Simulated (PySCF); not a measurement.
CCl3 (SMILES Cl[C-](Cl)Cl), charge -1, singlet, geometry from GFN2-xTB (in this run its highest filled SCF level lies above zero, so its values depend strongly on the basis, on diffuse functions most of all). Base run: B3LYP/6-31G* in PySCF.

Here is a job for PySCF.
```python
from pyscf import gto, scf, dft, solvent

mol = gto.M(
    atom='''
C    -0.01109338   -0.01005188    0.65819826
Cl    0.00076126    1.66832402   -0.05198398
Cl    1.44532711   -0.83228868   -0.06582593
Cl   -1.44217306   -0.83248762   -0.11449536
''',
    basis='6-31g*',
    charge=-1,
    verbose=4,
)

mf = dft.RKS(mol)
mf.xc = 'b3lyp'
mf.kernel()
mf.analyze()
```

The base run was repeated with changes; each row names its change, and settings that it needs were set with it.

```tsv
change	ΔE vs base (kJ/mol)	HOMO-LUMO gap (eV)
base	0.00	4.65
model = IEF-PCM; solvent = n-hexane	-107.4	4.71
model = IEF-PCM; solvent = n-hexane; lebedev_order = 41	-107.5	4.71
model = IEF-PCM; solvent = water	-229.5	4.82
model = IEF-PCM; solvent = dichloromethane	-205.7	4.79
model = IEF-PCM; solvent = n-hexane; vdw_scale = 1.4	-98.4	4.69
model = IEF-PCM; solvent = n-hexane; lebedev_order = 11	-106.6	4.70
model = COSMO; solvent = n-hexane	-85.6	4.71
model = IEF-PCM; solvent = n-hexane; vdw_scale = 1.0	-109.6	4.76
model = IEF-PCM; solvent = tetrahydrofuran	-200.3	4.78
model = C-PCM; solvent = n-hexane	-108.5	4.72
model = IEF-PCM; solvent = chloroform	-181.9	4.76
```

The base is the gas phase, so ΔE is the electrostatic part of solvation at a fixed geometry, without cavity and dispersion terms.

The gas-phase anion may not be bound at this level, which the solvent then changes.
